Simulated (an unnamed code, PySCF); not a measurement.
Energy difference 2 R1 → P1, each structure at its B3LYP-D3(BJ)/def2-TZVP stationary point, reached from a drawn start (curvature not checked).
R1: N2 (SMILES N#N), charge 0, multiplicity 1.
P1, N4 (SMILES N#N.N#N) (charge 0, multiplicity 1):
| atom | x (Å) | y (Å) | z (Å) |
|---|---|---|---|
| N | 0.0000 | 0.5454 | -1.8000 |
| N | 0.0000 | -0.5454 | -1.8000 |
| N | -0.5454 | 0.0000 | 1.8000 |
| N | 0.5454 | 0.0000 | 1.8000 |

P less R. No zero-point or thermal terms. One arrangement of each flexible species, with no search for the lowest. No counterpoise correction.

Frozen-core correlation throughout. CBS(a, b) extrapolates the correlation energy as X⁻³ and adds the Hartree–Fock energy of set b.

Programs: unnamed code (Gaussian orbitals); PySCF for the D3/D4 terms. No computed number here is a measurement.

PBE/def2-TZVPPD gives -0.04 kcal/mol for the reaction energy.

**Question.** Predict the shift from PBE, with its sign, for: PBE-D3(BJ)/def2-TZVPPD, r2SCAN/def2-TZVPPD, PBE0/def2-TZVPPD, wB97M-V/def2-TZVPPD, B2PLYP/def2-TZVPPD, MP2/CBS(aug-cc-pVTZ, aug-cc-pVQZ), CCSD(T)/CBS(aug-cc-pVTZ, aug-cc-pVQZ).

**Answer.** PBE-D3(BJ)/def2-TZVPPD -0.41; r2SCAN/def2-TZVPPD -0.09; PBE0/def2-TZVPPD 0.05; wB97M-V/def2-TZVPPD -0.24; B2PLYP/def2-TZVPPD 0.08; MP2/CBS(aug-cc-pVTZ, aug-cc-pVQZ) -0.35; CCSD(T)/CBS(aug-cc-pVTZ, aug-cc-pVQZ) -0.23 kcal/mol. 2 of 7 lie above PBE; the widest gap is to PBE-D3(BJ)/def2-TZVPPD.

The unnamed code is a program for electronic structure.
